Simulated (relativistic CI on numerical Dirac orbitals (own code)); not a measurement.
## Slater and spin-orbit integrals, Pa⁸⁴⁺

Method of calculation: Dirac-Coulomb-Breit CI, KLI orbitals optimised for each configuration, a model potential for QED, unscaled Slater integrals (own radial code, finite nucleus).

Slater integrals F^k, G^k are unscaled and averaged over j, outside the closed core 1s2; ζ comes from projecting the Hamiltonian with its Breit term on Σ l·s of the shell.

- 2s²2p³: F^2(2p,2p) = 1.7871e+06, ζ(2p) = 2.0407e+07 cm⁻¹; <r>(2p) = 0.05151, <r^2>(2p) = 0.003273 (bohr units).
- 2s2p⁴: F^2(2p,2p) = 1.786e+06, G^1(2s,2p) = 1.9812e+06, ζ(2p) = 2.0385e+07 cm⁻¹; <r>(2s) = 0.05605, <r^2>(2s) = 0.00378, <r>(2p) = 0.05154, <r^2>(2p) = 0.003277 (bohr units).
- 2p⁵: ζ(2p) = 2.0362e+07 cm⁻¹; <r>(2p) = 0.05159, <r^2>(2p) = 0.003283 (bohr units).

Averages of the first 10 configurations, taken without configuration mixing, which lowers the lowest level and can move excited configurations by several eV; other configurations of the list can lie among them:

```
Configuration  Parity  States  Average energy above the lowest level (eV)
       2s²2p³     odd      20                                      3779.6
        2s2p⁴    even      30                                      6828.0
          2p⁵     odd       6                                      9958.8
     2s²2p²3s    even      30                                     18284.9
     2s²2p²3p     odd      90                                     19180.8
        2p⁴3s    even      30                                     24383.5
     2s²2p²3d    even     150                                     19834.1
        2p⁴3p     odd      90                                     25261.2
        2p⁴3d    even     150                                     25915.5
      2s2p³3s     odd      80                                     21292.8
```

The calculation behind this took 0.6 s of wall time on one thread (processor not recorded).
